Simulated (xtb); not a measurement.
Intended: C2HO2 (SMILES O=[C-]C=O), charge -1, singlet, at a GFN2-xTB geometry, xtb 6.7.1 with GFN2-xTB.

xtb was given this input:
```
$ xtb mol.xyz --gfn 2 --chrg -1 --uhf 0 --json

# file mol.xyz
6

C     0.31713830    0.54782505   -0.19540831
C    -0.03599745   -0.70869134    0.06198081
O     0.81236598    1.62949696    0.08359265
O    -1.13968581   -1.34581562    0.02327185
H     0.93171368   -1.30425298   -0.05435090
```

What the program printed (banner, timings and long lists left out):

```
########################################################################
[ERROR] Program stopped due to fatal error
-2- reading geometry input 'mol.xyz' failed
-1- Error: Atom number missmatch in xyz file
 --> mol.xyz:1:1
  |
1 | 6
  | ^ found 5 atoms in input
  |
########################################################################
```

Task: What went wrong, and how is it mended?

Result: The first line of the XYZ file counts one atom too many. The program stops before any SCF cycle: `-1- Error: Atom number missmatch in xyz file`. Mend: give the true count.
```diff
 # file mol.xyz
-6
+5
```
The mended run converges to -13.05166 Eh.
